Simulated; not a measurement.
No85+, configuration [Ne] 3s2 3p5 (the NIST ground configuration). Method: Dirac Kohn-Sham, PBE, spin-unpolarised, spherical densities, point nucleus; open shells are shared between the two j in proportion to 2j + 1; computed with a radial shooting solver on a logarithmic mesh with Libxc functionals.

Normalised radial functions P(r) = r R(r) (large component), r in bohr:

| r | 2s1/2 | 3p1/2 |
|---|---|---|
| 0.0006788 | 1.2804 | 0.1482 |
| 0.0009349 | 1.5321 | 0.1899 |
| 0.001287 | 1.8088 | 0.2458 |
| 0.001787 | 2.1019 | 0.3235 |
| 0.002461 | 2.3656 | 0.4273 |
| 0.003389 | 2.5533 | 0.5691 |
| 0.004668 | 2.5824 | 0.7609 |
| 0.006428 | 2.3397 | 1.0129 |
| 0.008852 | 1.6972 | 1.3239 |
| 0.01219 | 0.5602 | 1.6631 |
| 0.01692 | -1.0824 | 1.9441 |
| 0.0233 | -2.8611 | 1.9673 |
| 0.03209 | -4.2333 | 1.4820 |
| 0.0442 | -4.5442 | 0.2929 |
| 0.06086 | -3.5797 | -1.4297 |
| 0.08382 | -1.9543 | -2.9112 |
| 0.1154 | -0.6657 | -3.1586 |
| 0.1602 | -0.1145 | -2.0235 |
| 0.2207 | -0.0086 | -0.7199 |
| 0.3039 | -0.0002 | -0.1189 |
| 0.4185 | 0.0000 | -0.0070 |

2s1/2: eigenvalue -37201 eV, 1 radial node at r = 0.0138 bohr, <r> = 0.0473 bohr, 90 % of the charge inside 0.0756 bohr. 3p1/2: eigenvalue -14330.5 eV, 1 radial node at r = 0.0469 bohr, <r> = 0.110 bohr, 90 % of the charge inside 0.166 bohr.

Cost: the run behind this took 0.07 s (wall time) on one thread (processor not recorded).
